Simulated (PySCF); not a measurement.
C₃H₄O₂Si, SMILES C=C1OC(=O)[SiH2]1. Heavy atoms are numbered as in [CH2:1]=[C:2]1[O:3][C:4](=[O:5])[SiH2:6]1. Hydrogens are named by the atom that carries them.

Geometry: PBE0-D3(BJ)/def2-SVP. The structure was generated by enumeration, and PubChem lists no compound with its InChIKey, so it may never have been made.

These are ωB97X/def2-TZVP in PySCF values and carry that method's errors.

ESP charges are fitted to the potential on shells at 1.4 to 2.0 van der Waals radii. Atomic charges (e), one atom of each kind:

| atom | IAO | Löwdin | ESP fit | meta-Löwdin | Mulliken |
|---|---|---|---|---|---|
| C1 (CH2) | -0.34 | -0.21 | -0.70 | -0.29 | -0.32 |
| C2 | -0.07 | -0.37 | 0.27 | ___ | 0.05 |
| O3 | -0.33 | 0.29 | -0.28 | -0.32 | -0.19 |
| C4 | 0.31 | -0.50 | 0.49 | ___ | 0.18 |
| O5 | -0.39 | 0.15 | -0.43 | ___ | -0.27 |
| Si6 (SiH2) | 0.71 | 0.42 | 0.13 | 0.56 | 0.26 |
| H on C1 | 0.16 | 0.13 | 0.27 | ___ | 0.15 |
| H on Si6 | -0.10 | -0.02 | 0.00 | -0.07 | 0.00 |

Question: Fill in the missing entries. (Estimate from the structure and the level; the computed values follow.)

Answer: 
- C2, meta-Löwdin: -0.03
- C4, meta-Löwdin: 0.33
- O5, meta-Löwdin: -0.38
- H on C1, meta-Löwdin: 0.14

Computed Mayer and Wiberg (Löwdin basis) orders of the bonds:
| bond | Mayer | Wiberg |
|---|---|---|
| C1–C2 | 1.80 | 2.16 |
| C2–O3 | 0.97 | 1.41 |
| O3–C4 | 1.03 | 1.53 |
| C4–O5 | 2.12 | 2.84 |
| C2–Si6 | 0.92 | 1.03 |
| C4–Si6 | 0.89 | 0.97 |
